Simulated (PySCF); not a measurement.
## Correlation energy of Fr⁻ (francium, charge -1)

[Rn] 7s2, closed-shell 1S. Computed with PySCF 2.14 in aug-cc-pVDZ-X2C (9s8p6d1f, 70 functions), with scalar relativity by spin-free X2C-1e. Frozen: [Rn]; 2 electrons correlated.

With two correlated electrons CCSD is exact within the correlated space (frozen core and kept virtual orbitals).

```
level  correlation energy (mhartree)
 CCSD                         -17.45
```

Diagnostics: T1 = 0.038, D1 = 0.0536, largest double amplitude 0.130.

Task: Is a single reference adequate?

Result: Not fully. T1 exceeds 0.03, a sign that the reference determinant is poor.
